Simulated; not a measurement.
Input:

Input:
```yaml
crystal:
  periodic: [false, false, false]
  atoms:
    - {symbol: Se, position_ang: [-0.00980368, 0.64890423, -0.01054703]}
    - {symbol: H, position_ang: [-0.99344617, -0.32994996, 0.02836397]}
    - {symbol: H, position_ang: [1.03646154, -0.34096929, 0.01548405]}
basis:
  gaussian:
    orbitals: def2-TZVP
hamiltonian:
  xc: b3lyp
  dispersion: d3bj
magnetization: {spin_polarized: true, initial_magnetization: 2}
relax: {f_tol: 0.002, max_steps: 150}
```

Which total energy does the run end on?

-2402.65913 Eh (B3LYP-D3(BJ)/def2-TZVP). This is the triplet, not the singlet ground state of H₂Se: one Se–H bond breaks during the relaxation, and the run ends on an SeH radical with a loosely held H atom. The basis has 60 functions.
